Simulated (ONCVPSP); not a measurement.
# Cm (Z = 96): one change to an ONCV potential, before and after

- Element: Cm (Z = 96)
- Generator: ONCVPSP 4.0.1
- Type: optimised norm-conserving Vanderbilt (ONCV)
- Functional: PBEsol
- Relativity: scalar-relativistic
- Frozen core: [Xe] 4f14 5d10 6s2
- Valence charge: 16
- Reference configuration: 5f7 6p6 6d1 7s2
- Partial waves: 7s: rc 3.45 bohr, ncon 5, nbas 9, qcut 1.5 1/bohr, 2 projectors, debl 3.2 Ha; 6p: rc 1.60 bohr, ncon 5, nbas 9, qcut 5.5 1/bohr, 2 projectors, debl 3.4 Ha; 6d: rc 3.95 bohr, ncon 4, nbas 7, qcut 3.3 1/bohr, 2 projectors, debl 3.1 Ha; 5f: rc 1.60 bohr, ncon 5, nbas 10, qcut 12.8 1/bohr, 2 projectors, debl 0.3 Ha
- Local potential: polynomial inside 1.40 bohr (lpopt 5, dvloc0 4 Ha)
- Core correction: Teter function, fcfact 5, rcfact 1.15

Change: p: qcut 4.1.

Cutoffs: the cutoffs (Ha) at which the residual kinetic energy of the hardest occupied pseudo-wave falls to 1 and 0.1 mHa per electron; they do not see the model core or the augmentation charge, which bear on the density cutoff. Errors are all-electron minus pseudo energies relative to the spin-unpolarised reference configuration.

Problem. Predict the effect on cutoff, ghosts and configuration errors.

Solution. The potential gets harder (56 Ha and 63 Ha → 77 Ha and 96 Ha); both files keep a bound ghost (s); the errors of the 3 common tests hardly move.

```tsv
quantity	base	changed
cutoff, loose	56 Ha	77 Ha
cutoff, tight	63 Ha	96 Ha
loose cutoff by channel	s 7.7 Ha, p 17 Ha, d 4.2 Ha, f 56 Ha	s 7.7 Ha, p 77 Ha, d 4.2 Ha, f 56 Ha
bound ghosts	s	s
GHOST(+) flags under 300 eV	s at 84.7 eV, d at 87.2 eV, p at 188.9 eV	s at 84.7 eV, d at 87.2 eV, p at 196.0 eV
tests with a reliable result	3 of 4	3 of 4
error for 5f7 6p6 6d1 7s1, meV [ΔE 7.18 eV]	-6.3	-6.3
error for 5f7 6p6 6d1 7s0, meV [ΔE 19.99 eV]	-32	-32
error for 5f7 6p6 6d1.5 7s1.5, meV [ΔE 1.28 eV]	+0.9	+0.9
s: phases at 3.50 bohr within 0.05 rad from the reference energy up to (Ha; the scan ends near 5)	1.0	1.0
p: phases at 1.63 bohr within 0.05 rad from the reference energy up to (Ha; the scan ends near 5)	to the end of the scan	to the end of the scan
d: phases at 4.02 bohr within 0.05 rad from the reference energy up to (Ha; the scan ends near 5)	0.4	0.4
f: phases at 1.63 bohr within 0.05 rad from the reference energy up to (Ha; the scan ends near 5)	to the end of the scan	to the end of the scan
rms error of d²Exc/dni dnj with the model core, mHa	2.54	2.55
```

 A true bound ghost makes a file unfit for plane-wave use even where its test errors are small: the radial tests pick states by their node count and pass the ghost by.

Timing: of two timed runs behind this, the shorter needed 9.2 s of wall time and the longer 9.8 s, on one thread (processor not recorded).
